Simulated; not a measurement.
`C[SiH2][Se]C` + `BN[SiH3]` → `BN([SiH3])[SiH2]C` + `C[SeH]` at 500 K and 1 bar (ligand exchange at the Si–Se bond).

Calculated with an electronic-structure code (gas phase, PBE0-D4/def2-TZVP geometries, no zero-point term in ΔE). CBS: MP2 limit from def2 TZ/QZ plus the TZ coupled-cluster correction, frozen cores. For Se outer-core shells are correlated without core-valence functions, which leaves a few kJ/mol of doubt a bond. Scalar relativity is left out up to krypton. One conformer a species, not always the lowest.

```
            species  CCSD(T)/CBS energy (Eh)  H − E (kJ/mol)  S (J/(mol·K))
     `C[SiH2][Se]C`              -2770.73796           290.9          433.7
         `BN[SiH3]`               -372.22946           202.1          342.4
`BN([SiH3])[SiH2]C`               -701.80462           342.7          468.7
           `C[SeH]`              -2441.15625           142.1          299.3
```

H − E and S are ideal-gas, rigid-rotor, harmonic terms from PBE0-D4/def2-TZVP, for one conformer and one mirror image of each species. 1 Eh = 2625.50 kJ/mol, R = 8.31446 J/(mol·K).

Q: By hand: ΔE, ΔH, ΔS and ΔG.

A: ΔE = (-701.80462) + (-2441.15625) − (-2770.73796) − (-372.22946) = 0.00655 Eh = 17.2 kJ/mol. Δ(H − E) = 342.7 + 142.1 − 290.9 − 202.1 = -8.2, so ΔH = 9.0 kJ/mol. ΔS = 468.7 + 299.3 − 433.7 − 342.4 = -8.1 J/(mol·K). ΔG = 9.0 − 500 × (-8.1)/1000 = 13.1 kJ/mol.

Q: By hand: the equilibrium constant, and the temperature at which ΔG would vanish if ΔH and ΔS stayed fixed.

A: log₁₀ K = −ΔG/(RT ln 10) = -1.4. ΔH and −TΔS have one sign here, so there is no such temperature.

TΔS isn't small against ΔH here. A doubt of 5 kJ/mol in ΔE shifts log₁₀ K by 0.5 here. Other conformers and mirror images would add mixing entropy, several J/(mol·K) or more a flexible species. Modes under 60 cm⁻¹, often nearly free rotors, make the harmonic entropy too high. These are equilibria of isolated gas molecules and say nothing of rates. Largest T1 diagnostic: 0.012 (customary marks: 0.02 for closed shells, 0.045 for open ones).

ΔS is within the doubt of such terms, so its sign, and with it that verdict, could turn.

Wall times of runs on species here (6 to 15 atoms): PBE0-D4/def2-TZVP relaxation (4 runs), 9 to 18 s each on 2 to 4 threads, plus one NVIDIA H100 GPU for one of the runs; PBE0-D4/def2-TZVP vibrational analysis (4 runs), 32 s to 2.3 min each on 2 to 4 threads, plus one NVIDIA H100 GPU for one of the runs. They ran on AMD EPYC 7R13 or Arm Neoverse V2 (where recorded). Some hosts and some GPUs were shared with other jobs. The program was a development build.
